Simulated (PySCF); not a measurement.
**²⁹Si chemical shifts**

Computational details: GFN2-xTB structure, σ from GIAO-PBE0/pcSseg-1, in PySCF 2.14.0 with density-fitted response routines (one computed conformer, no solvent, non-relativistic Hamiltonian, equivalent nuclei averaged).

Shieldings were converted by a linear fit to measured shifts: ²⁹Si (scatter 8.9 ppm rms, 25.8 ppm with the 6 outliers that the fit left out vs TMS, solution or neat liquid). A few per cent of atoms miss by over 2 rms, more outside the fitted compound classes.

(1) Give the ²⁹Si shifts of `C=C1C[SiH2]S[SiH2][SiH2]1`, `C[SiH2]/C=C/[SiH2]P`, `[SiH3]C[SiH2][Si@@H]([SiH3])[SiH2][SiH3]`, `N#C[C@@H]1[SiH2]CS[SiH2]1`, `[SiH3][SiH2]c1nccs1`, `C=C[Si@H](C#N)S[SiH3]`, `FC(F)OC([SiH3])[SiH3]`, `N#C[Si@H]1C[SiH2]SC1`, `C=C(C)[SiH2][SiH2]P`.

(2) Order these by ²⁹Si shift, lowest first.
A. FC(F)[C@@]1(F)C[SiH2]1
B. C/C(=C\F)[SiH]1SCCCS1
C. FC(F)=C(F)C[SiH3]

Results:

(1) 
| compound | environment | δ (ppm) |
| --- | --- | --- |
| [CH2:1]=[C:2]1[CH2:3][SiH2:4][S:5][SiH2:6][SiH2:7]1 | Si4: silicon bonded to C, S, 2 H, in a 6-membered ring | -23.2 |
| [CH2:1]=[C:2]1[CH2:3][SiH2:4][S:5][SiH2:6][SiH2:7]1 | Si6: silicon bonded to S, Si, 2 H, in a 6-membered ring | -53.5 |
| [CH2:1]=[C:2]1[CH2:3][SiH2:4][S:5][SiH2:6][SiH2:7]1 | Si7: silicon bonded to C, Si, 2 H, in a 6-membered ring | -68.3 |
| [CH3:1][SiH2:2]/[CH:3]=[CH:4]/[SiH2:5][PH2:6] | Si2: silicon bonded to 2 C, 2 H | -49.1 |
| [CH3:1][SiH2:2]/[CH:3]=[CH:4]/[SiH2:5][PH2:6] | Si5: silicon bonded to C, P, 2 H | -50.5 |
| [SiH3:1][CH2:2][SiH2:3][Si@@H:4]([SiH3:5])[SiH2:6][SiH3:7] | Si3: silicon bonded to C, Si, 2 H | -64.1 |
| [SiH3:1][CH2:2][SiH2:3][Si@@H:4]([SiH3:5])[SiH2:6][SiH3:7] | Si1: silicon bonded to C, 3 H | -65.1 |
| [SiH3:1][CH2:2][SiH2:3][Si@@H:4]([SiH3:5])[SiH2:6][SiH3:7] | Si5: silicon bonded to Si, 3 H | -97.1 |
| [SiH3:1][CH2:2][SiH2:3][Si@@H:4]([SiH3:5])[SiH2:6][SiH3:7] | Si7: silicon bonded to Si, 3 H | -100.3 |
| [SiH3:1][CH2:2][SiH2:3][Si@@H:4]([SiH3:5])[SiH2:6][SiH3:7] | Si6: silicon bonded to 2 Si, 2 H | -110.4 |
| [SiH3:1][CH2:2][SiH2:3][Si@@H:4]([SiH3:5])[SiH2:6][SiH3:7] | Si4: silicon bonded to 3 Si, H | -123.3 |
| [N:1]#[C:2][C@@H:3]1[SiH2:4][CH2:5][S:6][SiH2:7]1 | Si7: silicon bonded to C, S, 2 H, in a 5-membered ring | -10.1 |
| [N:1]#[C:2][C@@H:3]1[SiH2:4][CH2:5][S:6][SiH2:7]1 | Si4: silicon bonded to 2 C, 2 H, in a 5-membered ring | -23.6 |
| [SiH3:1][SiH2:2][c:3]1[n:4][cH:5][cH:6][s:7]1 | Si2: silicon bonded to C, Si, 2 H | -72.9 |
| [SiH3:1][SiH2:2][c:3]1[n:4][cH:5][cH:6][s:7]1 | Si1: silicon bonded to Si, 3 H | -104.3 |
| [CH2:1]=[CH:2][Si@H:3]([C:4]#[N:5])[S:6][SiH3:7] | Si3: silicon bonded to 2 C, S, H | -36.8 |
| [CH2:1]=[CH:2][Si@H:3]([C:4]#[N:5])[S:6][SiH3:7] | Si7: silicon bonded to S, 3 H | -54.4 |
| FC(F)OC([SiH3])[SiH3] | silicon bonded to C, 3 H (×2) | -62.7 |
| [N:1]#[C:2][Si@H:3]1[CH2:4][SiH2:5][S:6][CH2:7]1 | Si5: silicon bonded to C, S, 2 H, in a 5-membered ring | -15.3 |
| [N:1]#[C:2][Si@H:3]1[CH2:4][SiH2:5][S:6][CH2:7]1 | Si3: silicon bonded to 3 C, H, in a 5-membered ring | -36.4 |
| [CH2:1]=[C:2]([CH3:3])[SiH2:4][SiH2:5][PH2:6] | Si4: silicon bonded to C, Si, 2 H | -65.6 |
| [CH2:1]=[C:2]([CH3:3])[SiH2:4][SiH2:5][PH2:6] | Si5: silicon bonded to P, Si, 2 H | -89.2 |

(2) A (-120.8 ppm, silicon bonded to 2 C, 2 H, in a 3-membered ring), C (-65.2 ppm, silicon bonded to C, 3 H), B (-10.5 ppm, silicon bonded to C, 2 S, H, in a 6-membered ring).

Run times: 12 timed runs behind this (PBE0/pcSseg-1 NMR shielding; inputs of 12 to 23 atoms) needed 30 s to 2.3 min of wall time each (median 40 s), on one thread of various Arm Neoverse processors. The hosts were shared with other jobs, which can slow a run.
